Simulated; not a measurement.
Species: C₂H₆, charge 1, multiplicity 2. It need not be the lowest isomer of its formula. 
Coordinates optimised at B3LYP-D3(BJ)/def2-TZVP:
```xyz
8

C     -0.0006    -0.0015     0.9919
C      0.0006     0.0015    -0.9919
H      1.0753     0.0025     1.1337
H     -0.5423     0.9279     1.1342
H     -0.5349    -0.9357     1.1313
H      0.5349     0.9357    -1.1313
H     -1.0753    -0.0025    -1.1337
H      0.5423    -0.9279    -1.1342
```
Charge +1, spin multiplicity 2.

Total electronic energies in hartree. Cores are frozen in the correlated levels unless marked. UHF or UKS for open shells. No spin-orbit coupling. No relativistic terms. CBS(X,Y): correlation extrapolated as X^-3; Hartree-Fock from the larger set. The bracket is a focal-point correction in the basis named.

```
level                                                                 program  energy (Eh)
-------------------------------------------------------------  --------------  -----------
RI-HF/aug-cc-pVTZ                                                     unnamed    -78.88608
RI-HF/def2-QZVPPD                                                     unnamed    -78.89151
PBE0-D3(BJ)/def2-TZVPD                                        unnamed + dftd3          [?]
BHLYP/def2-TZVPD                                                      unnamed          [?]
B2PLYP/def2-TZVPD                                                     unnamed          [?]
SCS-MP2/aug-cc-pVDZ                                                   unnamed    -79.13418
SCS-MP2/def2-SVPD                                                     unnamed    -79.07076
CCSD(T)/def2-SVP                                                      unnamed    -79.09513
RI-MP2/CBS(def2-TZVPPD,def2-QZVPPD)+[CCSD(T)-MP2]/def2-TZVPPD         unnamed     -79.2867
```

### Question
Complete the blanks.

### Answer

- PBE0-D3(BJ)/def2-TZVPD, energy (Eh): -79.32774
- BHLYP/def2-TZVPD, energy (Eh): -79.38268
- B2PLYP/def2-TZVPD, energy (Eh): -79.34412
